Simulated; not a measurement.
Consider the substitution at a C–N bond: `CN/C=C/C=O` + `[Li][OH]` → `[Li-]1[O]C=CC=[O+]1` + CH₃NH₂.

Calculated with an electronic-structure code (gas phase, PBE0-D4/def2-TZVP geometries, no zero-point term in ΔE). CCSD(T)/CBS is the MP2 limit (def2-TZVPP, def2-QZVPP) plus CCSD(T) − MP2 in def2-TZVPP, frozen cores. DFT in def2-TZVPP. For Li outer-core shells are correlated without core-valence functions, which leaves a few kJ/mol of doubt a bond. One conformer a species, not always the lowest.

```json
{"level": "PBE0-D4", "ΔE (kJ/mol)": "-147.0"}
{"level": "CAM-B3LYP-D4", "ΔE (kJ/mol)": "-146.4"}
```

(1) What does CCSD(T)/CBS give? (Estimate.)

Largest T1 diagnostic among the species: 0.018.

Answers

(1) The calculation gave: -139.8 kJ/mol. The listed levels differ from it by -7.2, -6.6 kJ/mol.

From PBE to PBE0 (25 % exact exchange), in def2-TZVPP and without D4, ΔE moves by −7.3 kJ/mol. Leaving LDA and LC-ωPBE aside and taking each functional with its dispersion term where it has one, the values, not all of them listed here, spread over 14.6 kJ/mol, from BHLYP-D4 to BLYP-D4. LDA lies +4.0 kJ/mol from PBE without D4.

CCSD(T)/CBS has its own doubt, a few kJ/mol and more with outer-core shells, so smaller differences from it don't rank the levels.

Wall-clock times of runs on species here (3 to 13 atoms): BLYP-D4/def2-TZVPP single point (4 runs), 0.56 to 3.2 s each; PBE0-D4/def2-TZVP vibrational analysis (4 runs), 5.5 s to 3.9 min each. They ran on 2 to 4 threads of AMD EPYC 7R13 or Arm Neoverse V1 (where recorded). Some hosts were shared with other jobs. The program was a development build.
